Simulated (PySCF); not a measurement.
NMR parameters of cyclo-(Cl2SnNMe)2

cyclo-(Cl2SnNMe)2, C2H6Cl4N2Sn2, point group C1.

Geometry:
```tsv
atom	x (Å)	y (Å)	z (Å)
Sn1	0.288	0.141	1.473
Cl2	1.645	-1.257	2.756
Cl3	-0.465	1.733	2.997
N4	-1.131	-0.700	0.295
C5	-2.258	-1.550	0.595
Sn6	-0.323	-0.092	-1.463
Cl7	-1.675	1.270	-2.781
Cl8	0.453	-1.706	-2.959
N9	1.035	0.842	-0.279
C10	2.281	1.501	-0.589
H11	-2.003	-2.625	0.607
H12	-2.688	-1.299	1.579
H13	-3.067	-1.405	-0.139
H14	2.186	2.108	-1.504
H15	2.562	2.201	0.215
H16	3.125	0.804	-0.735
```

GIAO calculations in PySCF on the PBE0-D3(BJ)/def2-SVP structure: isolated species, scalar relativity only through the core potential, equivalent atoms averaged; basis pcSseg-1 (def2-TZVP on Sn).

(1) Give the isotropic shieldings (ppm) with B3LYP, PBE0.

(2) And the chemical shifts, against references computed in the same way?

(3) Which part of the shielding of Cl2/Cl3/Cl7/Cl8 depends on the functional?

Results:

(1) 
| atoms | environment | B3LYP | PBE0 |
| --- | --- | --- | --- |
| Cl2/Cl3/Cl7/Cl8 | chlorine bonded to Sn | 819 | 850 |
| N4/N9 | nitrogen bonded to C, 2 Sn | 146.6 | 162.9 |
| C5/C10 | carbon bonded to N, 3 H | 140.6 | 146.6 |
| H11/H12/H13/H14/H15/H16 | hydrogen on a carbon bonded to N | 28.23 | 28.16 |
| HOMO–LUMO gap (eV) | – | 3.60 | 4.10 |

(2) 
```tsv
atoms	nucleus, reference	B3LYP	PBE0
Cl2/Cl3/Cl7/Cl8	³⁵Cl, HCl	111	94
N4/N9	¹⁵N, NH3	116.9	102.8
C5/C10	¹³C, TMS	38.7	37.8
H11/H12/H13/H14/H15/H16	¹H, TMS	3.15	3.11
```

(3) Diamagnetic: B3LYP 1149, PBE0 1149 ppm; paramagnetic: B3LYP -330, PBE0 -299 ppm. The diamagnetic part, set mainly by inner electrons, hardly moves; the paramagnetic part goes with low-lying magnetically allowed excitations and carries the spread.

Sn is described by an effective core potential, so it has no shielding of its own here; spin–orbit effects on the atoms bonded to it, which can be large, are absent, and the values of these neighbours are rough. Experimental scales use liquid or dissolved standards, which lie at an offset from isolated NH3 (liquid NH3: subtract about 20 ppm).

Wall times with 16 atoms in the input: B3LYP/pcSseg-1 Sn:def2-TZVP NMR shielding, 4.3 min; PBE0/pcSseg-1 Sn:def2-TZVP NMR shielding, 5.6 min. They ran on one thread of AMD EPYC. Each time covers all that its run computed. The hosts were shared with other jobs, which can slow a run.
